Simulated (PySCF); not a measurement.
# Assignment exercise: C7H11OP

Atoms are numbered as in `[CH3:1][O:2][CH:3]1[CH:4]=[CH:5][P:6]([CH3:7])[CH:8]=[CH:9]1`; H(Xn) means a hydrogen on atom n.

PySCF 2.14 calculation with structure optimised with GFN2-xTB and GIAO PBE0/pcSseg-1 shieldings; single conformer, gas phase, rapidly exchanging positions averaged, relativity neglected.

Referencing at the same level of theory: 13C and 1H against TMS.

(1) Assign these signals to the numbered atoms. 13C{1H} NMR (computed): δ 142.3 (CH), 138.4 (CH), 83.4 (CH), 59.8 (CH3), 12.9 (CH3).

(2) Assign these signals to the numbered atoms. 1H NMR (400 MHz, computed): δ 6.63 (m, 2H), 6.43 (m, 2H), 3.71 (s, 3H), 3.46 (m, 1H), 1.31 (m, 3H).

Results:

(1) 
```tsv
δ (ppm)	atoms	environment	reason
142.3	C4/C9	alkene CH	the olefinic region
138.4	C5/C8	alkene CH	–
83.4	C3	allylic sp3 CH bonded to O	pulled downfield by the heteroatom
59.8	C1	methyl carbon bonded to O	the inductive effect lowers its shielding
12.9	C7	methyl carbon bonded to P	–
```

(2) 
6.63 → H(C4)/H(C9), hydrogen on an alkene CH: olefinic region
6.43 → H(C5)/H(C8), hydrogen on an alkene CH
3.71 → H(C1), hydrogen on a methyl carbon bonded to O: its carbon carries O, which withdraws density
3.46 → H(C3), hydrogen on an allylic sp3 CH bonded to O: its carbon carries O, which withdraws density
1.31 → H(C7), hydrogen on a methyl carbon bonded to P

Splittings by 31P in the carbon and heteronuclear signals aren't shown, as no couplings were computed. Shifts are as computed. Against solution values, carbons near 30 ppm lie about +3 ppm off and those near 130 ppm about +5 ppm. Of 1211 compounds with measured shifts, 218 miss one by over three times the rms of a fit or turn the order of signals round; such compounds aren't used in these exercises. No couplings were computed; multiplicities are counted from neighbouring protons, with m where these are inequivalent, close in shift, in a saturated or five-membered ring or joined by F or P, and br s for small geminal =CH2 splittings.

Cost: the PBE0/pcSseg-1 NMR shielding run behind this (20 atoms in its input) took 40 s on one thread of Arm Neoverse V1, with a peak memory of 1 GiB. The host was shared with other jobs.
